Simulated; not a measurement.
Ta III, configuration [Kr] 4d10 4f14 5s2 5p5.75 5d3 6s0.25 (fractional occupations, a model configuration). All-electron calculation, scalar-relativistic Kohn-Sham, PBE, spin-polarised, spherical densities, finite nucleus; open shells are filled with parallel spins first (spin-orbit coupling, left out, can overturn this in heavy ions); Fermi nuclear charge, rms radius 5.3507 fm. Program: a radial shooting solver on a logarithmic mesh with Libxc functionals.

Local quantities along the radius. ELF = 1/(1 + alpha^2) is the electron localisation function; alpha = (tau - tau_W)/tau_unif compares the Pauli kinetic energy density with that of the uniform gas (summed over spins); s = |grad rho|/(2 (3 pi^2)^(1/3) rho^(4/3)) is the reduced gradient; 4 pi r^2 rho is in e/bohr. tau is taken from the large components.

r (bohr),ELF,alpha,s,4 pi r^2 rho
0.001253,0.999,0.02443,0.7875,10.23
0.001698,0.999,0.02675,0.6958,16.03
0.002302,0.999,0.03060,0.6332,24.54
0.003095,0.999,0.03681,0.5960,36.03
0.004194,0.998,0.04775,0.5796,51.26
0.005684,0.995,0.06781,0.5847,68.92
0.007642,0.989,0.1065,0.6107,85.57
0.01036,0.964,0.1938,0.6582,97.27
0.01404,0.859,0.4050,0.7132,99.03
0.01887,0.573,0.8635,0.7133,92.45
0.02558,0.338,1.399,0.5412,88.49
0.03439,0.428,1.156,0.3169,101.0
0.0466,0.684,0.6792,0.3000,125.8
0.06316,0.721,0.6216,0.4224,132.2
0.08492,0.458,1.088,0.4768,111.2
0.1151,0.383,1.270,0.2582,104.9
0.156,0.683,0.6819,0.2635,121.8
0.2097,0.638,0.7525,0.4842,98.82
0.2842,0.261,1.682,0.3785,62.35
0.3852,0.593,0.8279,0.1739,71.06
0.5178,0.696,0.6616,0.3939,64.41
0.7018,0.428,1.156,0.5852,33.79
0.9512,0.384,1.266,0.5075,18.29
1.279,0.585,0.8420,0.6141,11.43
1.733,0.480,1.041,0.9518,5.111
2.349,0.264,1.671,1.378,1.717
3.158,0.144,2.442,2.157,0.4992
4.28,0.040,4.921,4.577,0.08977
5.8,0.003,19.29,14.09,0.006559
7.798,0.000,178.2,64.25,0.0001398

On this mesh the ELF has minima near r = 0.026, 0.099, 0.28, 0.82 bohr, which separate the shells, and maxima near 0.054 (0.74), 0.18 (0.72), 0.44 (0.70), 1.3 (0.59).

Run time: the run behind this took 0.38 s of wall time on one thread (processor not recorded).
